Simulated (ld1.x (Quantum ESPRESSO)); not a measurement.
## Scattering properties, TM potential for U (Z = 92)

uranium (U), norm-conserving Troullier–Martins (Kleinman–Bylander form), made with ld1.x (Quantum ESPRESSO) 7.5 (PBEsol, scalar-relativistic). Core [Xe] 4f14 5d10 6s2, reference 5f3 6p6 6d1 7s2 7p0. Waves: 7s (bound): rc 3.50 bohr; 6p (bound): rc 2.30 bohr; 5f (bound): rc 1.90 bohr; 6d (bound): rc 2.30 bohr. Local part: the d channel. Core correction: Bessel-smoothed model core inside 0.90 bohr.

The phase is arctan(r·u′/u) with u = r·R(r), unwrapped; energies in Ry, scanned from -4 to 5 Ry. A pole is an energy at which the radial function vanishes at the test radius. The pseudo phase is shifted by a multiple of π to meet the all-electron one at the reference energy, and phase errors are pseudo minus all-electron; the curves can meet again beyond the range given. Levels narrower than the energy grid can be missing from the lists of poles.

A narrow feature of the pseudo curve, probably an extra level, lies near -0.28 Ry in the s channel; the grid steps over it, so the window and error are not given (n/a).

```csv
channel,radius (bohr),reference energy (Ry),"poles, all-electron","poles, pseudo",unbroken range about the reference energy with phases within 0.05 rad,phase error 1 Ry above the reference energy (rad)
s,3.80,-0.31,"-3.51, 0.75","0.81, 4.24",n/a,n/a
p,3.80,-1.71,"-1.67, 1.86","-1.67, 1.76",below 0.1,-0.001
d,3.80,-0.17,"0.23, 3.65","0.23, 3.51",below 1.4,-0.003
f,3.80,-0.25,"-0.21, 2.32","-0.21, 2.51",below 0.7,+0.050
```

Note: ghost state, extra bound levels that the all-electron valence spectrum of the same l lacks: s at -3.6 eV. A true bound ghost makes a file unfit for plane-wave use.

Phases in the p channel:

```json
{"E (Ry)": "-4.00", "all-electron": "1.430", "pseudo": "1.430"}
{"E (Ry)": "-3.76", "all-electron": "1.424", "pseudo": "1.424"}
{"E (Ry)": "-3.52", "all-electron": "1.418", "pseudo": "1.418"}
{"E (Ry)": "-3.28", "all-electron": "1.411", "pseudo": "1.411"}
{"E (Ry)": "-3.04", "all-electron": "1.403", "pseudo": "1.403"}
{"E (Ry)": "-2.80", "all-electron": "1.393", "pseudo": "1.393"}
{"E (Ry)": "-2.56", "all-electron": "1.381", "pseudo": "1.381"}
{"E (Ry)": "-2.32", "all-electron": "1.363", "pseudo": "1.363"}
{"E (Ry)": "-2.08", "all-electron": "1.330", "pseudo": "1.330"}
{"E (Ry)": "-1.84", "all-electron": "1.189", "pseudo": "1.189"}
{"E (Ry)": "-1.60", "all-electron": "-1.673", "pseudo": "-1.673"}
{"E (Ry)": "-1.36", "all-electron": "-1.765", "pseudo": "-1.766"}
{"E (Ry)": "-1.12", "all-electron": "-1.808", "pseudo": "-1.809"}
{"E (Ry)": "-0.88", "all-electron": "-1.852", "pseudo": "-1.853"}
{"E (Ry)": "-0.64", "all-electron": "-1.909", "pseudo": "-1.911"}
{"E (Ry)": "-0.40", "all-electron": "-1.997", "pseudo": "-2.001"}
{"E (Ry)": "-0.16", "all-electron": "-2.158", "pseudo": "-2.167"}
{"E (Ry)": "0.08", "all-electron": "-2.528", "pseudo": "-2.562"}
{"E (Ry)": "0.32", "all-electron": "-3.385", "pseudo": "-3.460"}
{"E (Ry)": "0.56", "all-electron": "-4.106", "pseudo": "-4.149"}
{"E (Ry)": "0.80", "all-electron": "-4.394", "pseudo": "-4.419"}
{"E (Ry)": "1.04", "all-electron": "-4.529", "pseudo": "-4.546"}
{"E (Ry)": "1.28", "all-electron": "-4.607", "pseudo": "-4.622"}
{"E (Ry)": "1.52", "all-electron": "-4.659", "pseudo": "-4.673"}
{"E (Ry)": "1.76", "all-electron": "-4.698", "pseudo": "-4.713"}
{"E (Ry)": "2.00", "all-electron": "-4.731", "pseudo": "-4.748"}
{"E (Ry)": "2.24", "all-electron": "-4.761", "pseudo": "-4.781"}
{"E (Ry)": "2.48", "all-electron": "-4.790", "pseudo": "-4.816"}
{"E (Ry)": "2.72", "all-electron": "-4.822", "pseudo": "-4.859"}
{"E (Ry)": "2.96", "all-electron": "-4.861", "pseudo": "-4.917"}
{"E (Ry)": "3.20", "all-electron": "-4.911", "pseudo": "-5.012"}
{"E (Ry)": "3.44", "all-electron": "-4.989", "pseudo": "-5.212"}
{"E (Ry)": "3.68", "all-electron": "-5.130", "pseudo": "-5.840"}
{"E (Ry)": "3.92", "all-electron": "-5.477", "pseudo": "-7.027"}
{"E (Ry)": "4.16", "all-electron": "-6.445", "pseudo": "-7.465"}
{"E (Ry)": "4.40", "all-electron": "-7.240", "pseudo": "-7.620"}
{"E (Ry)": "4.64", "all-electron": "-7.508", "pseudo": "-7.697"}
{"E (Ry)": "4.88", "all-electron": "-7.626", "pseudo": "-7.745"}
```

The phases are scanned on a grid, which can step over a narrow ghost, so a range of agreement may be shorter than given.

Run time: the run behind this needed 3.5 s on one thread (processor not recorded).
